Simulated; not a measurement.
Reactions of C2H7AlS, SMILES `C[CH2][AlH][SH]`.

Computed with an electronic-structure code on PBE0-D4/def2-TZVP structures; ΔE is electronic, products minus reactants. CCSD(T)/CBS is the MP2 limit (def2-TZVPP, def2-QZVPP) plus CCSD(T) − MP2 in def2-TZVPP, frozen cores. This one scheme is used for every species. DFT in def2-TZVPP. Elements past krypton have def2 core potentials. For Br, Sn, Te outer-core shells are correlated without core-valence functions, which leaves a few kJ/mol of doubt a bond. Scalar relativity is left out up to krypton. Each species was taken in one conformer, which may not be the lowest.

| reaction | CCSD/CBS(def2) (kJ/mol) | ωB97X-V (kJ/mol) | CCSD(T)/CBS(def2) (kJ/mol) |
| --- | --- | --- | --- |
| `C[CH2][AlH][SH]` + `CCCS` → `CCCSCC` + `[AlH2][SH]` | 32 | 29 | 31 |
| `C[CH2][AlH][SH]` + `[F][Zn][Br]` → `[SH][AlH][Br]` + `C[CH2][Zn][F]` | -12 | -18 | -15 |
| `C[CH2][AlH][SH]` + `CO[SiH2]S` → `CO[SiH2]SC` + `[CH3][AlH][SH]` | -11 | -12 | -12 |
| `C[CH2][AlH][SH]` + dimethylamine → `C[N](C)[AlH][SH]` + ethane | -100 | -98 | -101 |
| `C[CH2][AlH][SH]` + `C[NH][SnH]([F])[Cl]` → `C[NH][AlH][SH]` + `C[CH2][SnH]([F])[Cl]` | -91 | -88 | -90 |
| `C[CH2][AlH][SH]` + `CCF` → `CCCCF` + `[AlH2][SH]` | 29 | 27 | 30 |
| `C[CH2][AlH][SH]` + H₂Te → `C[CH2][AlH][TeH]` + H₂S | -8 | -2 | -9 |
| `C[CH2][AlH][SH]` + `C[N](C)[ZnH]` → `C[N](C)[AlH][SH]` + `C[CH2][ZnH]` | -56 | -54 | -56 |
| `C[CH2][AlH][SH]` + `O[Si]1(S)C[SiH2]1` → `C[CH2][Al]([OH])[SH]` + `S[SiH]1C[SiH2]1` | -49 | -45 | -48 |
| `C[CH2][AlH][SH]` + `NB(F)[TeH]` → `C[CH2][AlH][TeH]` + `NB(F)S` | -24 | -24 | -24 |

Largest T1 diagnostic: 0.015, for `C[N](C)[ZnH]`.

Wall times of runs on species here (3 to 18 atoms): PBE0-D4/def2-TZVPP single point (28 runs), 0.25 to 16 s each on 2 to 4 threads, plus one NVIDIA H100 GPU for 4 of the runs; PBE0-D4/def2-TZVP vibrational analysis (22 runs), 1.5 s to 6.4 min each on 2 to 4 threads, plus one NVIDIA H100 GPU for 3 of the runs. They ran on various AMD EPYC, Arm Neoverse and Intel Xeon processors (where recorded). Some hosts and some GPUs were shared, and the program was a development build.
